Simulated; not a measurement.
Relaxation of W(O)2F2 (intended: SMILES [O]=[W](=[O])([F])[F]; every atom displaced at random, sigma 0.20 A). Method: PBE0/def2-TZVP with def2 ECPs, restricted.

Input:
```yaml
crystal:
  periodic: [false, false, false]
  atoms:
    - { symbol: W, position_ang: [-0.0003, -0.1353, -0.2716] }
    - { symbol: O, position_ang: [1.4938, -0.2141, -1.2094] }
    - { symbol: O, position_ang: [0.3377, -0.2344, 1.8766] }
    - { symbol: F, position_ang: [-0.3836, 1.6124, -0.1973] }
    - { symbol: F, position_ang: [-1.4476, -1.0286, -0.1982] }
basis:
  gaussian: { orbitals: def2-TZVP }
hamiltonian:
  xc: pbe0
magnetization:
  spin_polarized: false
relax:
  f_tol: 0.004
  max_steps: 150
  escape_saddle: false
```

Output:

```
[...]
integrals: 0.07 GiB planned
1014 factors; their error is unknown
mean field: 0.65 GiB planned
mean field evaluation 1: about -11321.8001 eV, gradient 1.2e2 eV
mean field evaluation 2: about -10895.8417 eV, gradient 3.8e2 eV
mean field evaluation 4: about -11338.3522 eV, gradient 7.9e1 eV
mean field evaluation 8: about -11349.0645 eV, gradient 4.8e0 eV
mean field evaluation 16: about -11349.1516 eV, gradient 2.0e-3 eV
mean field -11349.15160708 eV, -417.0736288288 hartree, gradient 2.8e-5 eV, S^2 0.000000; 0 other end points of the search recorded, 0 dependent functions left out
the calculation of the forces begins
reference -11349.15163463 eV, -417.0736298415 hartree; 24, 24 occupied and 140, 140 virtual orbitals, 1014 factors
relax step   1: F+E_penalty+E_count = -11349.15160708 eV  Δ(F+E_penalty+E_count) = +0.000e0 eV  max|allowed force component| = 1.009e1 eV/Å  Δτ_max = 0.0000 Å  (37 SCF iters, accepted)
these checks for a lower state are left out or cut short: starts, cluster_reference, orbital_swaps, neighbouring_geometries, increment
integrals: 0.07 GiB planned
1014 factors; their error is unknown
mean field: 0.65 GiB planned
mean field evaluation 32: about -11352.7450 eV, gradient 1.5e-5 eV
mean field -11352.74498844 eV, -417.2056831584 hartree, gradient 1.5e-5 eV, S^2 0.000000; 0 other end points of the search recorded, 0 dependent functions left out
the calculation of the forces begins
reference -11352.74501668 eV, -417.2056841960 hartree; 24, 24 occupied and 140, 140 virtual orbitals, 1014 factors
relax step   2: F+E_penalty+E_count = -11352.74498844 eV  Δ(F+E_penalty+E_count) = -3.593e0 eV  max|allowed force component| = 5.953e0 eV/Å  Δτ_max = 0.1949 Å  (45 SCF iters, accepted)
these checks for a lower state are left out or cut short: starts, cluster_reference, orbital_swaps, neighbouring_geometries, increment
integrals: 0.07 GiB planned
1014 factors; their error is unknown
mean field: 0.66 GiB planned
mean field -11352.90106112 eV, -417.2114187235 hartree, gradient 1.2e-5 eV, S^2 0.000000; 0 other end points of the search recorded, 0 dependent functions left out
the calculation of the forces begins
reference -11352.90108946 eV, -417.2114197649 hartree; 24, 24 occupied and 140, 140 virtual orbitals, 1014 factors
relax step   3: F+E_penalty+E_count = -11352.90106112 eV  Δ(F+E_penalty+E_count) = -1.561e-1 eV  max|allowed force component| = 1.227e1 eV/Å  Δτ_max = 0.1947 Å  (44 SCF iters, accepted)
these checks for a lower state are left out or cut short: starts, cluster_reference, orbital_swaps, neighbouring_geometries, increment
integrals: 0.07 GiB planned
1014 factors; their error is unknown
mean field: 0.65 GiB planned
mean field -11353.84874684 eV, -417.2462455313 hartree, gradient 1.2e-5 eV, S^2 0.000000; 0 other end points of the search recorded, 0 dependent functions left out
the calculation of the forces begins
reference -11353.84877533 eV, -417.2462465782 hartree; 24, 24 occupied and 140, 140 virtual orbitals, 1014 factors
relax step   4: F+E_penalty+E_count = -11353.84874684 eV  Δ(F+E_penalty+E_count) = -9.477e-1 eV  max|allowed force component| = 1.874e0 eV/Å  Δτ_max = 0.1810 Å  (44 SCF iters, accepted)
these checks for a lower state are left out or cut short: starts, cluster_reference, orbital_swaps, neighbouring_geometries, increment
integrals: 0.07 GiB planned
1014 factors; their error is unknown
mean field: 0.66 GiB planned
mean field -11353.90340385 eV, -417.2482541395 hartree, gradient 1.0e-5 eV, S^2 0.000000; 0 other end points of the search recorded, 0 dependent functions left out
the calculation of the forces begins
reference -11353.90343237 eV, -417.2482551876 hartree; 24, 24 occupied and 140, 140 virtual orbitals, 1014 factors
relax step   5: F+E_penalty+E_count = -11353.90340385 eV  Δ(F+E_penalty+E_count) = -5.466e-2 eV  max|allowed force component| = 1.065e-1 eV/Å  Δτ_max = 0.0415 Å  (39 SCF iters, accepted)
these checks for a lower state are left out or cut short: starts, cluster_reference, orbital_swaps, neighbouring_geometries, increment
integrals: 0.07 GiB planned
1014 factors; their error is unknown
mean field: 0.66 GiB planned
mean field evaluation 64: about -11353.9049 eV, gradient 2.4e-5 eV
mean field -11353.90485412 eV, -417.2483074357 hartree, gradient 2.4e-5 eV, S^2 0.000000; 0 other end points of the search recorded, 0 dependent functions left out
the calculation of the forces begins
reference -11353.90488265 eV, -417.2483084844 hartree; 24, 24 occupied and 140, 140 virtual orbitals, 1014 factors
relax step   6: F+E_penalty+E_count = -11353.90485412 eV  Δ(F+E_penalty+E_count) = -1.450e-3 eV  max|allowed force component| = 7.226e-3 eV/Å  Δτ_max = 0.0103 Å  (32 SCF iters, accepted)
these checks for a lower state are left out or cut short: starts, cluster_reference, orbital_swaps, neighbouring_geometries, increment
integrals: 0.07 GiB planned
1014 factors; their error is unknown
mean field: 0.66 GiB planned
mean field -11353.90486260 eV, -417.2483077473 hartree, gradient 9.9e-6 eV, S^2 0.000000; 0 other end points of the search recorded, 0 dependent functions left out
the calculation of the forces begins
reference -11353.90489113 eV, -417.2483087960 hartree; 24, 24 occupied and 140, 140 virtual orbitals, 1014 factors
relax step   7: F+E_penalty+E_count = -11353.90486260 eV  Δ(F+E_penalty+E_count) = -8.478e-6 eV  max|allowed force component| = 6.988e-4 eV/Å  Δτ_max = 0.0008 Å  (36 SCF iters, accepted)
integrals: 0.07 GiB planned
1014 factors; their error is unknown
mean field: 0.66 GiB planned
mean field -11353.90486260 eV, -417.2483077473 hartree, gradient 1.7e-5 eV, S^2 0.000000; 1 other end points of the search recorded, 0 dependent functions left out
the calculation of the forces begins
reference -11353.90489113 eV, -417.2483087960 hartree; 24, 24 occupied and 140, 140 virtual orbitals, 1014 factors
Total energy: -11353.90489113 eV, -417.2483087960 hartree
Atom 0 at     0.002410    -0.000802     0.000789 Å, force     0.000314    -0.000197     0.000119 eV/Å
Atom 1 at     1.311001    -0.381163    -1.003372 Å, force     0.000057    -0.000025    -0.000031 eV/Å
Atom 2 at     0.519127    -0.254922     1.592599 Å, force     0.000030     0.000027     0.000036 eV/Å
Atom 3 at    -0.431762     1.783618    -0.218401 Å, force    -0.000413    -0.000504    -0.000077 eV/Å
Atom 4 at    -1.400775    -1.146732    -0.371515 Å, force     0.000012     0.000699    -0.000046 eV/Å
Dipole moment:    -0.318444     0.110737    -0.102535 e Å
```

Vibrations at the relaxed geometry, end of the output:

```
1014 factors; their error is unknown
mean field: 0.65 GiB planned
mean field evaluation 224: about -11353.8579 eV, gradient 2.0e-4 eV
mean field -11353.90482378 eV, -417.2483063207 hartree, gradient 2.1e-6 eV, S^2 0.000000; 0 other end points of the search recorded, 0 dependent functions left out
the calculation of the forces begins
reference -11353.90485233 eV, -417.2483073699 hartree; 24, 24 occupied and 140, 140 virtual orbitals, 1014 factors
Total energy: -11353.90486217 eV, -417.2483077316 hartree
Atom 0 at     0.002410    -0.000802     0.000789 Å, force     0.000279    -0.000846     0.000435 eV/Å
Atom 1 at     1.311001    -0.381163    -1.003372 Å, force     0.000205     0.000244    -0.000554 eV/Å
Atom 2 at     0.519127    -0.254922     1.592599 Å, force    -0.000203     0.000276     0.000279 eV/Å
Atom 3 at    -0.431762     1.783618    -0.218401 Å, force    -0.000281    -0.000547    -0.000114 eV/Å
Atom 4 at    -1.400775    -1.146732    -0.371515 Å, force    -0.000001     0.000873    -0.000046 eV/Å
Dipole moment:    -0.318444     0.110737    -0.102535 e Å
Vibrations: 183.19 229.60 262.76 266.58 362.04 712.61 715.74 1034.07 1080.15 cm⁻¹, zero-point energy 0.300460 eV
```

Outcome: the intended bonds are there; minimum. Spin–orbit coupling is left out, which matters for heavy atoms. Bonds are judged by distance (1.2 times the sum of covalent radii, 1.32 for bridging hydrogen, 1.5 where pieces are held stiffly; atoms across a flat four-ring of two O, N, S or halogen bridges, and doubly bridged s-block atoms, are not joined).
